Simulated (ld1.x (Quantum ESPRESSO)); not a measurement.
## Configuration tests for Ni (Z = 28) (PAW)

ld1.x (Quantum ESPRESSO) 7.5 input, shortened:

```
&input
   title='Ni', zed=28., rel=1, dft='PBESOL', iswitch=3,
   config='[Ar] 3d8 4s2 4p0'
 /
 &inputp
   pseudotype=3, lpaw=.true., tm=.true., lloc=-1, rcloc=1.10,
   nlcc=.true., rcore=1.15,
   which_augfun='PSQ', rmatch_augfun_nc=.true.
 /
6
3S  1  0   2.00   0.00  1.25  1.35  0.0
4S  2  0   2.00   0.00  1.25  1.35  0.0
3P  2  1   6.00   0.00  1.40  1.55  0.0
4P  3  1   0.00   0.00  1.40  1.55  0.0
3D  3  2   8.00   0.00  1.15  1.55  0.0
3D  3  2   0.00   4.25  1.15  1.55  0.0
 &test
   configts(1)='3s2 3p6 3d8 4s2 4p0'
 /
```

Energies are relative to the spin-unpolarised reference configuration 3s2 3p6 3d8 4s2 4p0; without spin polarisation the order of configurations can differ from experiment. The frozen-core shift is the all-electron ΔE with the core orbitals held at their reference shape minus the fully relaxed ΔE.

Its overlap operator is not positive definite in a basis up to 400 Ry (lowest eigenvalue p -2571.32), so the file is unfit for use: the generalised eigenproblem breaks down once the basis is large enough, and its test numbers describe a broken file.

| valence configuration | charge | ΔE all-electron (eV) | error AE − PS (meV) | frozen-core shift (meV) |
| --- | --- | --- | --- | --- |
| 3s2 3p6 3d8 4s1 4p0 | +1 | 9.337 | -2.8 | +1.1 |
| 3s2 3p6 3d8 4s0 4p0 | +2 | 26.597 | -13 | +3.0 |
| 3s2 3p6 3d7 4s0 4p0 | +3 | 64.034 | -40 | -0.4 |
| 3s2 3p6 3d8 4s1 4p1 | 0 | 4.630 | +42 | +0.6 |
| 3s2 3p6 3d8.5 4s1.5 4p0 | 0 | -1.188 | -13 | +1.8 |
| 3s2 3p6 3d6 4s0 4p0 | +4 | 121.554 | -440 | -4.4 |
| 3s1 3p6 3d8 4s2 4p0 | +1 | 119.121 | -130 | +18 |

Levels in the configuration 3s2 3p6 3d8.5 4s1.5 4p0:

```tsv
level	all-electron (eV)	pseudo (eV)
3s	-108.060	-108.019
3p	-68.610	-68.564
3d	-6.610	-6.578
4s	-5.051	-5.062
```

These tests converged, but a pseudo level misses the all-electron one widely, so the file describes the atom poorly there or has found another state: 3s2 3p6 3d7 4s0 4p0: empty 4p by 5.9 eV (a node warning on the way); 3s2 3p6 3d6 4s0 4p0: empty 4p by 11.1 eV; 3s1 3p6 3d8 4s2 4p0: empty 4p by 2.3 eV. A variational frozen-core shift is positive and of second order in the change. This column holds negative values, so the frozen-core run of ld1.x carries numerical noise or an error of first order here, and the column gives no more than the rough size of the effect.

The ghost test of this file was not conclusive.

The calculation behind this took 4.6 s of wall time on one thread (processor not recorded).
